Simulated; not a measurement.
Values are calculated unless marked as measured or tabulated.
All-electron atom: I II in [Kr] 4d10 5s2 5p4 (the NIST ground configuration). Code: a radial shooting solver on a logarithmic mesh with Libxc functionals. Model: scalar-relativistic Kohn-Sham, AM05, spin-polarised, spherical densities, finite nucleus; open shells are filled with parallel spins first (spin-orbit coupling, left out, can overturn this in heavy ions); Fermi nuclear charge, rms radius 4.75 fm.

Local quantities along the radius. ELF = 1/(1 + alpha^2) is the electron localisation function; alpha = (tau - tau_W)/tau_unif compares the Pauli kinetic energy density with that of the uniform gas (summed over spins); 4 pi r^2 rho is in e/bohr; -r V(r) is the screened charge that the Kohn-Sham potential of spin up presents (atomic units). tau is taken from the large components.

r (bohr)	ELF	alpha	4 pi r^2 rho	-r V(r)
0.002738	0.999	0.02702	10.38	52.25
0.003711	0.999	0.03087	16.40	51.98
0.005069	0.999	0.03772	25.24	51.61
0.00687	0.998	0.04966	36.54	51.12
0.009311	0.995	0.07232	49.50	50.46
0.01262	0.986	0.1197	61.45	49.61
0.0171	0.950	0.2305	68.32	48.51
0.02318	0.794	0.5095	67.29	47.11
0.03141	0.455	1.095	61.46	45.35
0.04257	0.322	1.451	61.33	43.19
0.0577	0.528	0.9459	74.27	40.59
0.07819	0.741	0.5907	88.33	37.51
0.106	0.661	0.7158	82.02	33.96
0.1448	0.342	1.388	64.62	29.88
0.1962	0.486	1.027	68.60	25.64
0.2659	0.756	0.5682	72.97	21.32
0.3604	0.576	0.8574	45.41	17.21
0.4884	0.196	2.024	24.54	13.35
0.6619	0.684	0.6803	28.03	9.907
0.8971	0.721	0.6219	22.18	6.957
1.216	0.364	1.321	10.02	4.763
1.648	0.366	1.315	5.139	3.385
2.233	0.745	0.5850	3.245	2.550
3.051	0.683	0.6808	1.244	1.944
4.135	0.242	1.770	0.2333	1.522
5.604	0.014	8.322	0.01819	1.296
7.595	0.000	80.44	0.0004615	1.164

On this mesh the ELF has minima near r = 0.043, 0.14, 0.49, 1.4 bohr, which separate the shells, and maxima near 0.091 (0.74), 0.27 (0.76), 0.77 (0.77), 2.6 (0.77).

Self-consistent cycle (total energy in hartree, residual of the potential): 1: -7109.274668, 4e+00; 2: -7110.009212, 2e+00; 3: -7110.228423, 4e-01; 4: -7110.238741, 3e-02; 5: -7110.238979, 1e-02; 6: -7110.239264, 2e-03; 7: -7110.239241, 5e-04; 8: -7110.239242, 2e-04; 9: -7110.239242, 2e-05; 10: -7110.239242, 9e-06; 11: -7110.239242, 3e-07; 12: -7110.239242, 2e-08; 13: -7110.239242, 6e-10.

Timing: the calculation behind this took 0.23 s of wall time on one thread of Arm Neoverse V2. The host was shared with other jobs.
